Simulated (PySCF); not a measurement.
From one molecule to another.

First species: C6H9NO.
SMILES: `C#CC(=O)N(C)CC`

Second species: C₄H₁₁N.
Bonds: C1–C2, C2–C3, C3–N4, N4–C5. Hydrogens: H6, H7, H8 on C1; H9, H10 on C2; H11, H12 on C3; H13 on N4; H14, H15, H16 on C5.

Levels: PBE0/pcSseg-1 for dipole moment, HOMO energy, LUMO energy and HOMO–LUMO gap; GFN2-xTB for rotational constant A and rotational constant C. Geometries: GFN2-xTB. All species are isolated and taken at one optimised geometry, non-relativistic unless stated. Electronic properties by PySCF.

The conformers computed, where there is a choice (atom-mapped SMILES and torsion angles):
- `[CH:1]#[C:2][C:3](=[O:4])[N:5]([CH3:6])[CH2:7][CH3:8]`: C2–C3–N5–C6 -178°, C3–N5–C7–C8 -90°
- `[CH3:1][CH2:2][CH2:3][NH:4][CH3:5]`: C1–C2–C3–N4 174°, C2–C3–N4–C5 178°

```csv
property,column X,column Y
dipole moment,4.13 D,0.96 D
HOMO energy,-7.13 eV,-6.28 eV
LUMO energy,-0.80 eV,1.57 eV
HOMO–LUMO gap,6.33 eV,7.85 eV
rotational constant A,2.529 GHz,18.752 GHz
rotational constant C,1.205 GHz,1.960 GHz
```

Which column belongs to which species?

Column X is the first species and column Y the second. The first has 17 atoms and 60 electrons, the second 16 and 42.

How does each property change from the first species to the second?

dipole moment -3.17 D; HOMO energy +0.85 eV; LUMO energy +2.37 eV; HOMO–LUMO gap +1.52 eV; rotational constant A +16.223 GHz; rotational constant C +0.755 GHz.

On the first: The dipole matches unit charges of opposite sign 0.86 Å apart (1 e·Å = 4.8032 D).

On the second: In atomic units the dipole is 0.38 e·bohr (1 au = 2.5417 D).

Of two timed runs behind this (PBE0/pcSseg-1 NMR shielding; inputs of 16 to 17 atoms), the shorter took 9 s of wall time and the longer 36 s, on one thread (processor not recorded).
